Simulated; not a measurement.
`[CH3][Sn]([NH2])([F])[F]` + H₂S → `[CH3][Sn]([F])([F])[SH]` + NH₃ at 600 K and 1 bar (ligand exchange at the Sn–N bond).

Gas-phase electronic energies from the program, PBE0-D4/def2-TZVP geometries. CCSD(T)/CBS is the MP2 limit (def2-TZVPP, def2-QZVPP) plus CCSD(T) − MP2 in def2-TZVPP, frozen cores. This one scheme is used for every species. def2 core potentials past Kr. For Sn outer-core shells are correlated without core-valence functions, which leaves a few kJ/mol of doubt a bond. One conformer a species, not always the lowest.

```
                   species  CCSD(T)/CBS energy (Eh)  H − E (kJ/mol)  S (J/(mol·K))
`[CH3][Sn]([NH2])([F])[F]`               -509.47039           239.7          496.9
                       H₂S               -398.97279            60.8          230.9
 `[CH3][Sn]([F])([F])[SH]`               -851.95646           196.3          501.0
                       NH₃                -56.50880           112.4          219.5
```

H − E and S are ideal-gas, rigid-rotor, harmonic terms from PBE0-D4/def2-TZVP, for one conformer and one mirror image of each species. 1 Eh = 2625.50 kJ/mol, R = 8.31446 J/(mol·K).

Problem. By hand: ΔE, ΔH, ΔS and ΔG.

Solution. ΔE = (-851.95646) + (-56.50880) − (-509.47039) − (-398.97279) = -0.02208 Eh = -58.0 kJ/mol. Δ(H − E) = 196.3 + 112.4 − 239.7 − 60.8 = 8.2, so ΔH = -49.8 kJ/mol. ΔS = 501.0 + 219.5 − 496.9 − 230.9 = -7.3 J/(mol·K). ΔG = -49.8 − 600 × (-7.3)/1000 = -45.4 kJ/mol.

Problem. By hand: the equilibrium constant, and the temperature at which ΔG would vanish if ΔH and ΔS stayed fixed.

Solution. log₁₀ K = −ΔG/(RT ln 10) = 4.0. ΔG = 0 at ΔH/ΔS = 6822 K, far beyond where these terms or the molecules hold.

The number of gas molecules stays the same, so ΔS is small and ΔH decides. A doubt of 5 kJ/mol in ΔE shifts log₁₀ K by 0.4 here. Other conformers and mirror images would add mixing entropy, several J/(mol·K) or more a flexible species. Modes under 60 cm⁻¹, often nearly free rotors, make the harmonic entropy too high. These are equilibria of isolated gas molecules and say nothing of rates. Largest T1 diagnostic: 0.013 (customary marks: 0.02 for closed shells, 0.045 for open ones).

Wall times of runs on species here (3 to 10 atoms): PBE0-D4/def2-TZVPP single point (4 runs), 0.25 to 3.4 s each on 2 to 4 threads; CCSD(T)/def2-QZVPP single point (2 runs), 8 to 10 s each on 2 threads; MP2/def2-QZVPP single point (2 runs), 6.5 to 19 s each on 4 threads; PBE0-D4/def2-TZVP vibrational analysis (4 runs), 2.9 s to 2.4 min each on 2 to 4 threads; CCSD(T)/def2-TZVPP single point (4 runs), 0.3 s to 4.2 min each on 2 to 4 threads; PBE0-D4/def2-TZVP relaxation (4 runs), 0.6 s to 3.1 min each on 2 to 4 threads. They ran on AMD EPYC 7R13 or AMD EPYC 9R45 (where recorded). Some hosts were shared, and the program was a development build.
